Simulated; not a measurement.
The numbers below are computed, except where a source is named.
Correlation energies from several functionals, in hartree. Species: Zn [Ar] 3d10 4s2; Li2+ 1s1; Ar [Ar]; Rb [Kr] 5s1; Hf4+ [Xe] 4f14. Level of theory: non-relativistic Kohn-Sham, exchange-only B88, spin-polarised, spherical densities, point nucleus (a radial shooting solver on a logarithmic mesh with Libxc functionals). Every spin shell is full or empty, so the densities are truly spherical. Functionals are evaluated on that one density, not self-consistently.

PW92: Zn -2.6512; Li2+ -0.034153; Ar -1.4227; Rb -3.3432; Hf4+ -7.1713
PZ: Zn -2.6472; Li2+ -0.034279; Ar -1.4207; Rb -3.3412; Hf4+ -7.1756
Wigner: Zn -1.5839; Li2+ 0; Ar -0.92942; Rb -1.9267; Hf4+ -3.7059
Chachiyo: Zn -2.6103; Li2+ -0.033811; Ar -1.3968; Rb -3.2955; Hf4+ -7.0923
PBEsol: Zn -1.6059; Li2+ -0.0085624; Ar -0.81571; Rb -2.0533; Hf4+ -4.6636
LYP: Zn -1.4293; Li2+ 0; Ar -0.75101; Rb -1.7818; Hf4+ -3.7318
PW91: Zn -1.5193; Li2+ -0.0076932; Ar -0.76709; Rb -1.9490; Hf4+ -4.4722
AM05: Zn -2.4398; Li2+ -0.029822; Ar -1.2923; Rb -3.0906; Hf4+ -6.7440
OP (B88): Zn -1.3741; Li2+ 0; Ar -0.72481; Rb -1.7191; Hf4+ -3.6653
SCAN: Zn -1.4240; Li2+ 0; Ar -0.69147; Rb -1.7971; Hf4+ -4.2038
r2SCAN: Zn -1.4329; Li2+ 0; Ar -0.69802; Rb -1.8120; Hf4+ -4.2199
Tao-Mo: Zn -1.3343; Li2+ 0; Ar -0.64844; Rb -1.7174; Hf4+ -4.0612

Run times: 5 timed runs behind this took 0.03 to 0.19 s of wall time each (median 0.13 s), on one thread (processor not recorded).
